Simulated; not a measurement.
Values are calculated unless marked as measured or tabulated.
Species: Rg. Configuration: [Rn] 5f14 7s(up 0.5, down 0.5) 6d(up 5, down 5) (fractional occupations, a model configuration). Level of theory: scalar-relativistic Kohn-Sham, PBE, spin-polarised, spherical densities, finite nucleus; Fermi nuclear charge, rms radius 6.05 fm (estimated from 0.836 A^(1/3) + 0.57 fm) (a radial shooting solver on a logarithmic mesh with Libxc functionals).

Radial electron density D(r) = 4 pi r^2 rho(r):

```
   r/bohr * D(r) (the largest magnitude, 232, reaches the edge; | marks zero)
 0.002146 |                            *
 0.002518 |                               *
 0.002932 |                                  *
  0.00344 |                                     *
 0.004005 |                                       *
   0.0047 |                                        *
 0.005471 |                                        *
 0.006421 |                                        *
 0.007475 |                                      *
 0.008772 |                                     *
  0.01021 |                                   *
  0.01198 |                                  *
  0.01395 |                                  *
  0.01637 |                                     *
  0.01906 |                                         *
  0.02237 |                                               *
  0.02604 |                                                   *
  0.03056 |                                                      *
  0.03557 |                                                     *
  0.04174 |                                                 *
   0.0486 |                                            *
  0.05703 |                                           *
  0.06639 |                                             *
  0.07791 |                                                   *
   0.0907 |                                                      *
   0.1064 |                                                   *
   0.1239 |                                           *
   0.1454 |                                     *
   0.1693 |                                     *
   0.1986 |                                         *
   0.2313 |                                         *
   0.2714 |                                 *
   0.3159 |                       *
   0.3708 |                 *
   0.4316 |                *
   0.5065 |                 *
   0.5897 |               *
    0.692 |           *
   0.8056 |        *
   0.9453 |      *
    1.101 |    *
    1.291 |   *
    1.503 |  *
    1.764 | *
    2.054 |*
     2.41 |*
    2.806 *
    3.293 *
    3.834 *
    4.499 *
    5.237 *
    6.146 *
    7.155 *
    8.396 *
```

D(r) has 5 maxima, at r = 0.00538, 0.0315, 0.0914, 0.215, 0.498 bohr, and minima at 0.0125, 0.0561, 0.156, 0.411 bohr, inside which lie 1.78, 10.53, 30.22, 62.73 electrons.

The run behind this needed 0.5 s on one thread (processor not recorded).
